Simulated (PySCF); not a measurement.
Match the calculated data to a structure.

All candidates are C2H7NSSi2.

* 13C NMR: chemical shifts (computed TMS as zero) by class: 124.8 (1 C), -11.0 (1 C) ppm [GIAO PBE0/pcSseg-1]
* UV, first state: lowest singlet excitation: 5.21 eV (238 nm, f = 0.012) [TDDFT PBE0/def2-SVPD]
* Dipole: 3.28 D [PBE0/def2-SVPD]
* 1H NMR: chemical shifts (computed TMS as zero) by class: 5.29 (1 H), 4.10 (1 H), 4.04 (1 H), 0.76 (1 H), 0.55 (3 H) ppm [GIAO PBE0/pcSseg-1]
* Triplet: lowest triplet excitation (Tamm–Dancoff): 4.85 eV [TDA PBE0/def2-SVPD]
* Rotational structure: rotational constants A, B, C: 1.858, 1.308, 0.970 GHz [GFN2-xTB]
* Polarisability: 103.8 au [PBE0/def2-SVPD]

Electronic properties: PySCF, gas phase, density fitting. Levels stand in brackets. The structure is a single GFN2-xTB conformer in the gas phase; no vibrational or solvent corrections. NMR classes are plain means over equivalent atoms (diastereotopic ones count apart unless rotation or inversion swaps them), as if these changed places fast.

Question: Which candidate is it?
A. `C[SiH2][Si@H](S)C#N`
B. `N#C[SiH2]SC[SiH3]`
C. `C#C[SiH2]S[SiH2]N`
D. `C[Si@@]([SiH3])(S)C#N`

Answer: A. It is `C[SiH2][Si@H](S)C#N`. Numbering: `[CH3:1][SiH2:2][Si@H:3]([SH:4])[C:5]#[N:6]`. Its formula, C2H7NSSi2, gives 2 degrees of unsaturation: 0 rings and 2 π bonds in the structure found. 2 carbons fall into 2 classes; from least to most shielded: cyano carbon [C5] (124.8 ppm), Si-methyl carbon [C1] (-11.0 ppm). Hydrogen classes from least to most shielded: 1 H on an SiH silicon, Si3 (5.29 ppm), 1 H on an SiH2 silicon, Si2 (4.10 ppm), 1 H on an SiH2 silicon, Si2 (4.04 ppm), 1 H on a sulfur bonded to Si and H, S4 (0.76 ppm), 3 H on an Si-methyl carbon, C1 (0.55 ppm). S1 is mainly HOMO→LUMO (weight 0.98); the largest Löwdin shares of the orbital it empties are 0.76 on the sulfur bonded to Si and H, 0.09 on the SiH silicon and 0.06 on the S–H hydrogen, of the orbital it fills 0.28 on the SiH silicon, 0.18 on the sulfur bonded to Si and H, 0.15 on the cyano carbon and 0.13 on the SiH2 silicon. The optimised geometry has point group C1 and is an asymmetric top.

The others, at the same levels:
- `C#C[SiH2]S[SiH2]N` fails: its computed 13C shifts are 106.4 (1 C), 86.1 (1 C) ppm, 1H shifts are 5.56 (2 H), 5.04 (2 H), 2.09 (1 H), 0.30 (2 H) ppm and lowest singlet excitation is 5.48 eV (226 nm, f = 0.018) (against 5.21 eV).
- `C[Si@@]([SiH3])(S)C#N` fails: its computed 13C shifts are 126.7 (1 C), 1.1 (1 C) ppm, 1H shifts are 3.59 (3 H), 0.77 (3 H), 0.54 (1 H) ppm and rotational constant A is 1.612 GHz (against 1.858 GHz).
- `N#C[SiH2]SC[SiH3]` fails: its computed 13C shifts are 125.9 (1 C), 12.9 (1 C) ppm, 1H shifts are 4.89 (2 H), 4.23 (3 H), 1.95 (2 H) ppm and lowest singlet excitation is 4.97 eV (250 nm, f = 0.009) (against 5.21 eV).

Each candidate is one conformer, not necessarily the lowest. The conformers computed, where there is a choice (atom-mapped SMILES and torsion angles):
- `[CH3:1][SiH2:2][Si@H:3]([SH:4])[C:5]#[N:6]`: C1–Si2–Si3–S4 60°, H–S4–Si3–Si2 -165°
- `[CH:1]#[C:2][SiH2:3][S:4][SiH2:5][NH2:6]`: C2–Si3–S4–Si5 -60°, Si3–S4–Si5–N6 -176°, H–N6–Si5–S4 -172°, H–N6–Si5–S4 -28°
- `[CH3:1][Si@@:2]([SiH3:3])([SH:4])[C:5]#[N:6]`: H–S4–Si2–C1 166°
- `[N:1]#[C:2][SiH2:3][S:4][CH2:5][SiH3:6]`: C2–Si3–S4–C5 -83°, Si3–S4–C5–Si6 76°

Run times: 8 timed runs behind this (inputs of 13 atoms) took 21 to 96 s of wall time each (median 70 s), on one thread of various Arm Neoverse and Intel Xeon processors. For example: PBE0/pcSseg-1 NMR shielding (4 runs), 21 to 75 s each; TDDFT PBE0/def2-SVPD (3 runs), 82 to 96 s each. This isn't a like-for-like benchmark. The hosts were shared, so the times are rough.
